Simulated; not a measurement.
Ts I, configuration [Rn] 5f14 6d10 7s2 7p5 (a chosen configuration; the ground configuration is not known). Calculated with a radial shooting solver on a logarithmic mesh with Libxc functionals: scalar-relativistic Kohn-Sham, LDA (Slater exchange, VWN5 correlation), spin-unpolarised, spherical densities, finite nucleus; Fermi nuclear charge, rms radius 6.13 fm (estimated from 0.836 A^(1/3) + 0.57 fm); hard spherical wall at 10 bohr.

Normalised radial functions P(r) = r R(r), r in bohr:

| r | 7s |
|---|---|
| 0.001544 | 0.0889 |
| 0.002475 | 0.0943 |
| 0.004 | 0.0841 |
| 0.006465 | 0.0462 |
| 0.01045 | -0.0259 |
| 0.01688 | -0.1081 |
| 0.02729 | -0.1162 |
| 0.04409 | 0.0352 |
| 0.07069 | 0.1789 |
| 0.1142 | -0.0530 |
| 0.1846 | -0.2073 |
| 0.2984 | 0.2865 |
| 0.4822 | -0.0772 |
| 0.7793 | -0.3935 |
| 1.259 | 0.6191 |
| 2.019 | 0.7909 |
| 3.263 | 0.2477 |
| 5.273 | 0.0212 |
| 8.521 | 0.0003 |

7s: eigenvalue -24.808 eV, 6 radial nodes at r = 0.00898, 0.0406, 0.107, 0.230, 0.462, 0.960 bohr, <r> = 1.87 bohr, 90 % of the charge inside 2.67 bohr.

Time and hardware: the calculation behind this took 0.24 s of wall time on one thread (processor not recorded).
